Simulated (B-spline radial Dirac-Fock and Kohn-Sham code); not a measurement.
**The Lℓ (L3-M1) line from Am to Mt**

These are calculated numbers from a B-spline atomic structure program; the model is Dirac-Fock energy differences between relaxed states, corrected for Breit and QED terms. Free neutral atoms. Correlation energy is missing from these numbers.

```
  Z  element  energy (eV)  wavelength (Å)
 95       Am      12369.7          1.0023
 96       Cm      12624.3         0.98211
 97       Bk      12880.6         0.96257
 98       Cf      13137.2         0.94376
 99       Es      13394.2         0.92566
100       Fm      13651.6         0.90820
101       Md      13909.0         0.89140
102       No      14166.3         0.87521
103       Lr      14423.2         0.85962
104       Rf      14679.3         0.84462
105       Db      14934.6         0.83018
106       Sg      15189.0         0.81628
107       Bh      15442.1         0.80290
108       Hs      15693.6         0.79003
109       Mt      15944.1         0.77762
```

**Question.** How well does Moseley's law, √E linear in Z, describe these energies?

**Answer.** A straight-line fit gives √(E/eV) = 1.0766·(Z − -8.46). The slope squared is 0.0852 Ry, against 0.1389 Ry for a hydrogen-like ion. The residuals, fit less computed, are Am +35.7, Cm +22.1, Bk +9.1, Cf -1.9, Es -11.0, Fm -18.1, Md -22.9, No -25.4, Lr -25.1, Rf -21.6, Db -15.1, Sg -5.3, Bh +8.0, Hs +25.3, Mt +46.0 eV.
